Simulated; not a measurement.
Starting geometry of a relaxation: C2H11NSi2 (intended: SMILES C[C@@H]([SiH3])N[SiH3]), H15 moved onto C2.

```xyz
16

C     -0.9321    -0.9770     1.2528
C     -0.0525    -0.4554     0.1190
Si    -1.0382     0.7816    -0.9227
N      1.1637     0.1418     0.6924
Si     2.5201     0.2021    -0.4937
H     -1.2418    -0.1457     1.9222
H     -1.8389    -1.4721     0.8436
H     -0.3690    -1.7241     1.8518
H      0.2032    -1.3261    -0.5256
H     -1.3748     1.9552    -0.1035
H     -0.2506     1.2046    -2.0891
H     -2.2773     0.1443    -1.3921
H      0.9689     1.1160     1.0197
H      2.2069     1.1500    -1.5724
H     -0.4352     0.5417     0.4562
H      2.7475    -1.1366    -1.0585
```
Charge 0, spin multiplicity 1.

Question: What does the optimisation end at, by B3LYP (VWN5)/def2-TZVP, restricted as run?

Answer: After 35 energy evaluations the energy has fallen by 5.70 eV and it ends as separated C2H7NSi + H4Si (closest contact H7···H15 5.2 Å). Against the start: No longer counted as bonds: C2–Si3 (1.89 → 7.11 Å), C2–H15 (1.12 → 5.97 Å). The end point (C1): no bound minimum reached, the pieces drift apart (the largest imaginary mode left, 12i cm⁻¹, is within the numerical noise for pieces this far apart).

Final geometry:
```xyz
16

C     -0.0417    -1.6474     2.2015
C      1.0911    -1.5949     1.2397
Si    -3.0999     2.5160    -2.7767
N      2.0012    -0.6854     1.2186
Si     3.7066    -0.5990     0.4045
H     -0.0637    -0.7723     2.8529
H     -0.9947    -1.7139     1.6691
H      0.0299    -2.5436     2.8277
H      1.1905    -2.3909     0.5067
H     -3.6994     3.8700    -2.7816
H     -1.8632     2.5159    -3.5901
H     -4.0661     1.5462    -3.3422
H      1.8671     0.0474     1.9135
H      3.4244     0.7717    -0.1766
H     -2.7755     2.1276    -1.3842
H      3.2933    -1.4470    -0.7826
```

Another start of this set ends 1.88 eV lower at this level (the intended structure, SMILES C[C@@H]([SiH3])N[SiH3]; C1). Distances between the pieces and their soft modes are only loosely converged. Bonds are judged by distance (1.2 times the sum of covalent radii, 1.32 for bridging hydrogen, 1.5 where pieces are held stiffly; atoms across a flat four-ring of two O, N, S or halogen bridges, and doubly bridged s-block atoms, are not joined).
